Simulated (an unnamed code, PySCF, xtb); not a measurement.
Reaction R1 + R2 → P1, each structure at its B3LYP-D3(BJ)/def2-TZVP stationary point, reached from a drawn start (curvature not checked).
P1, CH4O2 (SMILES C=O.O) (charge 0, multiplicity 1):
```xyz
7

C     -0.06354     0.04195     1.26828
O      1.13684     0.10167     1.28043
H     -0.60332    -0.92038     1.34208
H     -0.69693     0.94342     1.18907
O     -0.23020     0.13508    -1.54743
H     -0.24022    -0.55164    -2.22223
H      0.69737     0.24982    -1.31019
```
R1, CH2O (SMILES C=O) (charge 0, multiplicity 1, Z-matrix in Å and degrees):
```
C
O 1 1.1989
H 1 1.1075 2 122.05
H 1 1.1075 3 115.91 2 -180.00
```
R2: H2O (SMILES O), charge 0, multiplicity 1.

P less R. No zero-point or thermal terms. One arrangement of each flexible species, with no search for the lowest. No counterpoise correction.

The values were computed with the unnamed code (Gaussian orbitals); PySCF for the D3/D4 terms; xtb for the GFN methods. Each number belongs to the level named beside it.

### Question
One of these levels gives -12.5 kJ/mol for the reaction energy. Which one is it?
(A) B3LYP-D4/def2-TZVPPD
(B) GFN1-xTB
(C) PBE0/def2-TZVPPD

### Answer
A, B3LYP-D4/def2-TZVPPD. The others give -15.6 (GFN1-xTB), -10.3 (PBE0/def2-TZVPPD)

The unnamed code is a quantum-chemistry and plane-wave program.
